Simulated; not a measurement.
Results of a calculation; reference values are marked as such.
Minus the highest occupied eigenvalue as an estimate of the ionisation energy, Ra20+ to Ra39+. The LB94 potential has the -1/r tail that LDA and GGA lack but no energy functional. Code: a radial shooting solver on a logarithmic mesh with Libxc functionals. Model: scalar-relativistic Kohn-Sham, LB94 model potential, spin-polarised, spherical densities, finite nucleus; open shells are filled with parallel spins first (spin-orbit coupling, left out, can overturn this in heavy ions); Fermi nuclear charge, rms radius 5.7211 fm.

species	configuration	HOMO	-e(HOMO) (eV)	<r> (bohr)	IE, NIST (eV)	kind
Ra20+	[Xe] 4f14	5p	568.21	0.760	570	theory
Ra21+	[Kr] 4d10 4f14 5s2 5p5	5p down	598.58	0.753	600	theory
Ra22+	[Kr] 4d10 4f14 5s2 5p4	5p down	629.50	0.745	630	theory
Ra23+	[Kr] 4d10 4f14 5s2 5p3	5p up	661.93	0.741	660	theory
Ra24+	[Kr] 4d10 4f14 5s2 5p2	5p up	693.38	0.734	740	theory
Ra25+	[Kr] 4d10 4f14 5s2 5p1	5p up	725.35	0.727	770	theory
Ra26+	[Kr] 4d10 4f14 5s2	5s	858.50	0.667	860	theory
Ra27+	[Kr] 4d10 4f14 5s1	5s up	894.08	0.663	900	theory
Ra28+	[Kr] 4d10 4f14	4f	1023.8	0.370	970	theory
Ra29+	[Kr] 4d10 4f13	4f down	1080.8	0.366	1040	theory
Ra30+	[Kr] 4d10 4f12	4f down	1138.9	0.361	1110	theory
Ra31+	[Kr] 4d10 4f11	4f down	1198.0	0.357	1180	theory
Ra32+	[Kr] 4d10 4f10	4f down	1258.2	0.353	1250	theory
Ra33+	[Kr] 4d10 4f9	4f down	1319.4	0.349	1320	theory
Ra34+	[Kr] 4d10 4f8	4f down	1381.7	0.345	1390	theory
Ra35+	[Kr] 4d10 4f7	4f up	1456.2	0.340	1460	theory
Ra36+	[Kr] 4d10 4f6	4f up	1521.1	0.337	1530	theory
Ra37+	[Kr] 4d10 4f5	4f up	1587.0	0.333	1610	theory
Ra38+	[Kr] 4d10 4f4	4f up	1653.9	0.330	1680	theory
Ra39+	[Kr] 4d10 4f3	4f up	1721.7	0.326	1750	theory

Reference values: NIST Atomic Spectra Database (exp. = measured, semi-emp. = semi-empirical, theory = theoretical value adopted there). Open shells are spherical and high-spin; term and fine-structure splittings are not resolved. Spin-orbit splitting is averaged out at the scalar-relativistic level.

Run times: 20 timed runs behind this needed 0.32 to 0.47 s of wall time each (median 0.38 s), on one thread (processor not recorded).
